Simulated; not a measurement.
Reactions of CH₈FNSi₂, SMILES `N[SiH2]C(F)[SiH3]`.

Isolated molecules relaxed with PBE0-D4/def2-TZVP; ΔE leaves out vibrations. CCSD(T)/CBS adds triple-zeta CCSD(T) − MP2 to the extrapolated MP2 energy (def2 sets, frozen cores). This one scheme is used for every species. Functionals use def2-TZVPP. For Ge outer-core shells are correlated without core-valence functions, which leaves a few kJ/mol of doubt a bond. Scalar relativity is left out up to krypton. Each species was taken in one conformer, which may not be the lowest. Close contacts that the SMILES don't draw, and that count in the energies: O···B 1.68 Å in `BCO`.

```
                                                                      reaction  PBE0-D4 (eV)  CCSD(T)/CBS(def2) (eV)
                       `N[SiH2]C(F)[SiH3]` + `BCO` → `BCO[SiH3]` + `N[SiH2]CF`         -0.87                   -0.98
                     `N[SiH2]C(F)[SiH3]` + `NC=O` → `O=CN[SiH3]` + `N[SiH2]CF`         -0.54                   -0.65
`N[SiH2]C(F)[SiH3]` + `[NH2][GeH2][OH]` → `N[SiH2][O][GeH2][NH2]` + `FC[SiH3]`         -1.36                   -1.44
             `N[SiH2]C(F)[SiH3]` + `C[SiH2]O` → `C[SiH2]O[SiH2]N` + `FC[SiH3]`         -1.32                   -1.40
                                `N[SiH2]C(F)[SiH3]` → `NC(F)[SiH3]` + `[SiH2]`          3.25                    3.21
                               `N[SiH2]C(F)[SiH3]` → `[CH]F` + `N[SiH2][SiH3]`          4.06                    3.90
                       `N[SiH2]C(F)[SiH3]` + `CBS` → `CBS[SiH3]` + `N[SiH2]CF`         -0.63                   -0.63
                                     `N[SiH2]C(F)[SiH3]` → `CN([SiH3])[SiH2]F`         -2.42                   -2.61
                   `N[SiH2]C(F)[SiH3]` + SiH₄ → `FC([SiH3])[SiH2][SiH3]` + NH₃          0.39                    0.51
                         `N[SiH2]C(F)[SiH3]` + NH₃ → `N[SiH2]C(N)[SiH3]` + H–F         -0.24                   -0.28
```

Largest T1 diagnostic: 0.018, for `[CH]F`.

Wall times of runs on species here (2 to 15 atoms): PBE0-D4/def2-TZVPP single point (23 runs), 0.15 to 8.5 s each on 2 to 4 threads, plus one NVIDIA H100 GPU for 3 of the runs; PBE0-D4/def2-TZVP vibrational analysis (16 runs), 0.9 s to 3.4 min each on 2 to 4 threads. They ran on various AMD EPYC, Arm Neoverse and Intel Xeon processors (where recorded). Some hosts and some GPUs were shared, so the times are rough. The program was a development build.
